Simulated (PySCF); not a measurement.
# How the method changes the constants of CaAt

State: ²Σ⁺ (doublet), unpaired electrons σ ↑. Set-up: Ca def2-SVP, At def2-SVP with ECP60; scalar-relativistic core potentials (PySCF 2.14). De refers to Ca + At in their high-spin ground configurations, without counterpoise correction. The functionals are run spin-unrestricted. A positive dipole means Ca(−)At(+).

```
      Level  Re (Å)  ωe (cm⁻¹)  De (eV)  μ (D)
        UHF   3.014        203     2.42  -5.38
    UHF-MP2   2.996        204     2.59    n/a
UHF-SCS-MP2   3.004        202     2.44    n/a
   UHF-CCSD   3.003        202     2.39    n/a
UHF-CCSD(T)   3.002        202     2.41    n/a
        PBE   2.910        214     2.97  -4.31
     r²SCAN   2.916        217     3.20  -4.73
      B3LYP   2.931        212     2.73  -4.76
       PBE0   2.916        215     2.93  -4.63
        M06   2.921        216     2.54  -4.60
  BHandHLYP   2.942        212     2.66  -5.05
      ωB97X   2.931        215     2.63  -4.64
```

The bond length runs from 2.910 Å (PBE) to 3.014 Å (UHF). De spans 2.39 eV (UHF-CCSD, coupled cluster) to 3.20 eV (r²SCAN, meta-GGA). Correlation at CCSD(T) changes the Hartree–Fock bond energy by -0.01 eV; the triples alone change it by +0.02 eV.

Correlated steps freeze 9 core orbitals. Correlated levels converge slowly with the basis: in double zeta they bind strong bonds too weakly, by up to about 1 eV, and carry superposition errors of some tenths. Spin–orbit coupling is left out, which matters for elements this heavy, above all for dissociation energies. The state is the lowest determinant that a PBE0 search found; another state may lie lower at other levels.

The whole job (state search and all levels along the bond) took about 3.3 min on 1 thread of Arm Neoverse V1 (shared host), peak memory 0.56 GiB.
